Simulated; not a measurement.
All-electron atom: the astatine ion At34+ in [Kr] 4d10 4f5. Calculated with a radial shooting solver on a logarithmic mesh with Libxc functionals: Dirac Kohn-Sham, relativistic LDA (MacDonald-Vosko exchange, VWN5 correlation), spin-unpolarised, spherical densities, finite nucleus; open shells fill j = l - 1/2 first; Fermi nuclear charge, rms radius 5.5391 fm.

Normalised radial functions P(r) = r R(r) (large component), r in bohr:

r	4s1/2	4f7/2
0.0006734	0.1814	0.0000
0.0008699	0.2177	0.0000
0.001124	0.2594	0.0000
0.001463	0.3083	0.0000
0.00189	0.3604	0.0000
0.002442	0.4153	0.0000
0.003154	0.4693	0.0000
0.004074	0.5165	0.0000
0.005263	0.5473	0.0000
0.006853	0.5479	0.0001
0.008852	0.5007	0.0002
0.01143	0.3876	0.0004
0.01477	0.1938	0.0010
0.01908	-0.0809	0.0026
0.02465	-0.4062	0.0064
0.03184	-0.7045	0.0153
0.04146	-0.8482	0.0363
0.05355	-0.6805	0.0802
0.06917	-0.1441	0.1673
0.08936	0.6148	0.3260
0.1154	1.1786	0.5845
0.1491	1.0387	0.9482
0.1942	-0.0022	1.3760
0.2508	-1.3184	1.7030
0.324	-2.0130	1.7692
0.4185	-1.7027	1.4898
0.5406	-0.8924	0.9689
0.6983	-0.2795	0.4517
0.9093	-0.0442	0.1298
1.175	-0.0034	0.0216
1.517	-0.0001	0.0017
1.96	0.0000	0.0000

4s1/2: eigenvalue -2141.0 eV, 3 radial nodes at r = 0.0178, 0.0728, 0.194 bohr, <r> = 0.350 bohr, 90 % of the charge inside 0.498 bohr. 4f7/2 (empty): eigenvalue -1329.8 eV, 0 radial nodes, <r> = 0.356 bohr, 90 % of the charge inside 0.536 bohr.

Timing: the run behind this took 0.08 s of wall time on one thread (processor not recorded).
